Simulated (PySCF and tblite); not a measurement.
Results of a calculation; reference values are marked as such.
C₄H₅NOS, numbered as in [CH3:1][S:2][c:3]1[cH:4][n:5][o:6][cH:7]1.

Free energies: PBE0-D3(BJ)/pcSseg-1 on GFN2-xTB structures plus GFN2-xTB thermal terms, symmetry and mirror images included. Conformers within 2.5 kcal/mol (GFN2-xTB free energy) were kept, 6 at most. Codes: tblite and PySCF.

Torsions listed: C1–S2–C3–C4.

```csv
conformer,shape,symmetry,dipole D
1,180°,Cs,3.52
2,0°,Cs,2.91
```

(1) Which of these conformers is the most populated at 298.15 K, and with what share?

(2) Give the DFT energies and free energies relative to the lowest, and all weights.

(3) How does its share change from 250 K to 350 K?

The minima are those of GFN2-xTB; planar forms about aryl–S or allylic bonds may be saddles in DFT.

## Answers

(1) Conformer 1, about 81 %.

(2) 
```csv
conformer,shape,E(DFT) kcal/mol,G(298.15 K) kcal/mol,weight %
1,180°,0.00,0.00,81.0
2,0°,0.86,0.86,19.0
```

(3) From 85 % to 77 %; the mixing entropy goes from 0.84 to 1.06 cal/(mol K).


Conformer gaps in pcSseg-1 on xTB geometries can be 2 kcal/mol off for S=O, P=O and other polar bonds.

The calculation behind this (12 atoms in its input) took 27 s of wall time on one thread of Arm Neoverse V1. The host was shared with other jobs, which can slow a run.
